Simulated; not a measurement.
Values are calculated unless marked as measured or tabulated.
Ne IV, 7 electrons, occupied as [He] 2s2 2p3.

Code: a radial shooting solver on a logarithmic mesh with Libxc functionals. Model: non-relativistic Kohn-Sham, SCAN, spin-polarised, spherical densities, point nucleus; open shells are filled with parallel spins first; meta-GGA in the generalised Kohn-Sham scheme.

Energy parts (eV):
total: -3382.722
kinetic: 3377.813
electron-nucleus: -7653.980
Hartree: 1184.681
exchange-correlation: -291.236

Orbitals (lengths in bohr, moments of r in powers of bohr; r(90%) holds 90 % of the orbital's charge):
| orbital | occ. | eigenvalue (eV) | r(90%) |
|---|---|---|---|
| 1s up | 1 | -921.6715 | 0.283 |
| 1s down | 1 | -916.8318 | 0.281 |
| 2s up | 1 | -109.1261 | 1.23 |
| 2s down | 1 | -98.0276 | 1.28 |
| 2p up | 3 | -85.3795 | 1.22 |

The highest occupied level is 2p up at -85.379 eV. The spin density at the nucleus is -0.091 e/bohr^3 (1s -2.368, 2s 2.277), a Fermi contact field of -4.77 T. The density falls to 0.001 e/bohr^3 at r = 2.15 bohr. For comparison, the ionisation energy in NIST's Atomic Spectra Database is 97.190 eV (semi-empirical). In exact Kohn-Sham theory the highest level is minus the ionisation energy, but local and semilocal functionals leave it too shallow, through self-interaction and a potential that decays too fast; potentials with the right tail come closer. Virial ratio -V/T = 2.00145. Summed over all electrons, <r^2> = 3.626 bohr^2, which gives a Langevin (diamagnetic) susceptibility term of -2.87 x 10^-6 cm^3/mol. The electron density at the nucleus is 629.5 e/bohr^3.

Empty levels of this run are not shown, since the potential may be unsettled where no density lies.

Cost: the calculation behind this needed 6.1 s of wall time on one thread (processor not recorded).
